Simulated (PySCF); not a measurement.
Compound: C₅H₁₁NO (charge -1 and doublet state).
Cartesian coordinates in Å at the GFN2-xTB level; atoms count from 1:
```
atom  x, y, z in Å
C1     2.0847    0.5459   -0.2397
N2     1.1763   -0.2537   -1.0717
C3     0.2961   -1.1680   -0.3298
O4     0.8086   -2.1961    0.2889
C5    -1.0026   -0.5465    0.1441
C6    -1.6012    0.3862   -0.9081
C7    -0.9119    0.1992    1.5037
H8     2.6312   -0.0557    0.5031
H9     1.5034    1.2969    0.2975
H10    2.8167    1.0665   -0.8730
H11    1.7699   -0.8628   -1.6358
H12   -1.6955   -1.3861    0.3124
H13   -2.5406    0.8257   -0.5600
H14   -0.8974    1.1844   -1.1304
H15   -1.7919   -0.1589   -1.8306
H16   -0.3927    1.1497    1.3924
H17   -0.3568   -0.4198    2.2046
H18   -1.9052    0.3996    1.9207
```

The hyperfine couplings belong to this conformer and change with its torsions.

Identity: `CN[C]([O-])C(C)C` [radical] (charge -1).

Computed with UKS B3LYP, pcH-1 on C H N O, non-relativistic, mean-field spin-orbit, GIAO (PySCF). Whether the extra electron is bound in the gas phase wasn't checked; a finite basis holds it in any case. A GFN2-xTB geometry isn't a minimum of the functional, and hyperfine couplings can be far from their values at a DFT geometry, by a factor of two or more for some ions and for spin on atoms past the first row. No stability test was run, so a lower SCF solution isn't excluded.

Task: Break the g tensor into its mass correction, gauge correction and orbital-Zeeman/spin–orbit terms.

Result: 
| Δg (ppm) | 1 | 2 | 3 |
| --- | --- | --- | --- |
| relativistic mass correction | -217 | -217 | -217 |
| gauge correction | -6 | 62 | 39 |
| orbital Zeeman/spin–orbit | -27 | 1982 | 2715 |
| total | -249 | 1827 | 2537 |

So g = 2.00207, 2.00415, 2.00486 and g_iso = 2.00369; the tensor is rhombic: the two nearest values differ by 25 % of g3 − g1. 

Task: How much does each term add to the isotropic shift?

Result: The orbital-Zeeman/spin–orbit term 1557, the mass correction -217 and the gauge correction 32 ppm, for a total of 1371 ppm. The orbital-Zeeman/spin–orbit term is the largest in size. The mass correction is the same along every axis, so the anisotropy comes from the other two: their spans along these axes are 68 (gauge) and 2741 ppm (orbital Zeeman/spin–orbit).

Task: At 9.78 GHz, how far is the centre of the isotropic spectrum from where a free electron (g = 2.002319) resonates?

Result: B = hν/(g μB) with μB/h = 13.99624 MHz/mT gives 348.97 mT for the free electron and 348.74 mT at g_iso, 0.24 mT lower.

Task: In a frozen sample, at which fields do the three g values resonate at 9.5, 34, 94 and 263 GHz (hyperfine left aside), and which band first spreads them over more than twice a line width of 0.3 mT?

Result: 
```csv
band,GHz,B(g3) mT,B(g2) mT,B(g1) mT,spread mT
X,9.5,338.55,338.67,339.03,0.47
Q,34.0,1211.67,1212.10,1213.36,1.69
W,94.0,3349.91,3351.10,3354.57,4.66
J,263.0,9372.62,9375.94,9385.66,13.04
```

The spread grows in proportion to the frequency. Q band is the first where it exceeds 0.6 mT.

The Mulliken spin populations are largest on C3 (+0.58) and O4 (+0.30). The angles at C3 add up to 354.9°, so it is nearly planar.

The HOMO–LUMO gaps are 2.44 eV among the α and 5.22 eV among the β orbitals.

The run took 69 s (with the writing of density and orbital grids) on one thread, Arm Neoverse V1 (aarch64), shared host, and the process peaked at 1.1 GiB of memory.
